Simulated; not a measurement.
All-electron atom: Os11+ in [Kr] 4d9 4f14 5s2 5p4 (not the ground configuration). Calculated with a radial shooting solver on a logarithmic mesh with Libxc functionals: non-relativistic Kohn-Sham, PBE, spin-polarised, spherical densities, point nucleus; open shells are filled with parallel spins first (spin-orbit coupling, left out, can overturn this in heavy ions); relativity is left out, which matters for an element this heavy.

Radial electron density D(r) = 4 pi r^2 rho(r):

```
   r/bohr * D(r) (the largest magnitude, 134, reaches the edge; | marks zero)
0.0008699 |*
 0.001142 | *
 0.001499 |  *
 0.001952 |    *
 0.002562 |      *
 0.003362 |          *
 0.004413 |               *
 0.005793 |                      *
 0.007604 |                             *
 0.009901 |                                   *
    0.013 |                                       *
  0.01706 |                                       *
  0.02239 |                                    *
  0.02939 |                                    *
  0.03858 |                                          *
  0.05023 |                                                   *
  0.06593 |                                                      *
  0.08654 |                                               *
   0.1136 |                                            *
   0.1491 |                                                  *
   0.1957 |                                             *
   0.2569 |                              *
   0.3345 |                             *
   0.4391 |                               *
   0.5763 |                    *
   0.7564 |         *
   0.9929 |    *
    1.303 | *
    1.697 *
    2.228 *
    2.924 *
```

D(r) has 4 maxima, at r = 0.0148, 0.0614, 0.159, 0.409 bohr, and minima at 0.0261, 0.106, 0.297 bohr, inside which lie 1.95, 11.37, 30.55 electrons.

Run time: the calculation behind this took 0.18 s (wall time) on one thread (processor not recorded).
